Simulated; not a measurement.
`OC[SiH]1C[SiH2]1` + `[CH3][GaH2]` → `[CH3][GaH][CH2]O` + `C1[SiH2][SiH2]1`  (formal exchange of groups at a C–Si bond)

Isolated molecules relaxed with PBE0-D4/def2-TZVP; ΔE leaves out vibrations. CCSD(T)/CBS is the MP2 limit (def2-TZVPP, def2-QZVPP) plus CCSD(T) − MP2 in def2-TZVPP, frozen cores. DFT in def2-TZVPP. B3LYP here is the variant with VWN-RPA as its local correlation; programs differ in this. For Ga outer-core shells are correlated without core-valence functions, which leaves a few kJ/mol of doubt a bond. Scalar relativity is left out up to krypton. One conformer a species, not always the lowest. Close contacts that the SMILES don't draw, and that count in the energies: H···Si 1.64 Å in `OC[SiH]1C[SiH2]1`.

```json
{"level": "PBE-D4", "ΔE (kcal/mol)": "-1.2", "difference from CCSD(T)/CBS": "3.3"}
{"level": "r2SCAN-D4", "ΔE (kcal/mol)": "-3.7", "difference from CCSD(T)/CBS": "0.8"}
{"level": "PBE0-D4", "ΔE (kcal/mol)": "-2.4", "difference from CCSD(T)/CBS": "2.1"}
{"level": "B3LYP-D4", "ΔE (kcal/mol)": "-2.5", "difference from CCSD(T)/CBS": "2.0"}
{"level": "ωB97X-V", "ΔE (kcal/mol)": "-5.2", "difference from CCSD(T)/CBS": "-0.7"}
{"level": "ωB97M-V", "ΔE (kcal/mol)": "-0.5", "difference from CCSD(T)/CBS": "4.0"}
{"level": "B2PLYP", "ΔE (kcal/mol)": "-4.3", "difference from CCSD(T)/CBS": "0.2"}
{"level": "PBE", "ΔE (kcal/mol)": "-2.4", "difference from CCSD(T)/CBS": "2.1"}
{"level": "r2SCAN", "ΔE (kcal/mol)": "-4.0", "difference from CCSD(T)/CBS": "0.5"}
{"level": "PBE0", "ΔE (kcal/mol)": "-3.5", "difference from CCSD(T)/CBS": "1.0"}
{"level": "B3LYP", "ΔE (kcal/mol)": "-4.3", "difference from CCSD(T)/CBS": "0.2"}
{"level": "HF/def2-TZVPP", "ΔE (kcal/mol)": "-7.7", "difference from CCSD(T)/CBS": "-3.2"}
{"level": "MP2/def2-TZVPP", "ΔE (kcal/mol)": "-4.5", "difference from CCSD(T)/CBS": "0.0"}
{"level": "SCS-MP2/def2-TZVPP", "ΔE (kcal/mol)": "-5.1", "difference from CCSD(T)/CBS": "-0.6"}
{"level": "CCSD/def2-TZVPP", "ΔE (kcal/mol)": "-4.3", "difference from CCSD(T)/CBS": "0.2"}
{"level": "CCSD(T)/def2-TZVPP", "ΔE (kcal/mol)": "-3.5", "difference from CCSD(T)/CBS": "1.0"}
{"level": "HF/def2-QZVPP", "ΔE (kcal/mol)": "-7.6", "difference from CCSD(T)/CBS": "-3.1"}
{"level": "MP2/def2-QZVPP", "ΔE (kcal/mol)": "-5.1", "difference from CCSD(T)/CBS": "-0.6"}
{"level": "SCS-MP2/def2-QZVPP", "ΔE (kcal/mol)": "-5.7", "difference from CCSD(T)/CBS": "-1.2"}
{"level": "HF/CBS(def2)", "ΔE (kcal/mol)": "-7.6", "difference from CCSD(T)/CBS": "-3.1"}
{"level": "MP2/CBS(def2)", "ΔE (kcal/mol)": "-5.5", "difference from CCSD(T)/CBS": "-1.0"}
{"level": "CCSD/CBS(def2)", "ΔE (kcal/mol)": "-5.3", "difference from CCSD(T)/CBS": "-0.8"}
{"level": "CCSD(T)/CBS", "ΔE (kcal/mol)": "-4.5", "difference from CCSD(T)/CBS": "0"}
```

Largest T1 diagnostic among the species: 0.014.

The D4 term adds +1.9 kcal/mol with B3LYP and +1.0 kcal/mol with PBE0; it sums over pairs of atoms, weighted by their polarisabilities, and B3LYP, whose exchange is more repulsive, gets the larger term. From PBE to PBE0 (25 % exact exchange), in def2-TZVPP and without D4, ΔE moves by −1.1 kcal/mol. In def2-TZVPP, CCSD(T) changes the Hartree–Fock value by +4.2 kcal/mol (the triples alone add +0.8 kcal/mol) and MP2 changes it by +3.1 kcal/mol.

CCSD(T)/CBS has its own doubt, a few kJ/mol and more with outer-core shells, so smaller differences from it don't rank the levels.

Wall-clock times of runs on species here (7 to 13 atoms): PBE-D4/def2-TZVPP single point (4 runs), 1.6 to 3.8 s each; r2SCAN-D4/def2-TZVPP single point (4 runs), 3.2 to 7.5 s each; B3LYP-D4/def2-TZVPP single point (4 runs), 2.2 to 7 s each; wB97M-V/def2-TZVPP single point (4 runs), 7.5 to 18 s each; PBE0-D4/def2-TZVP relaxation (4 runs), 9.5 s to 4.6 min each; CCSD(T)/def2-TZVPP single point (4 runs), 17 s to 4.2 min each. They ran on 2 to 4 threads of various AMD EPYC and Arm Neoverse processors (where recorded). Some hosts were shared, so the times are rough. The program was a development build.
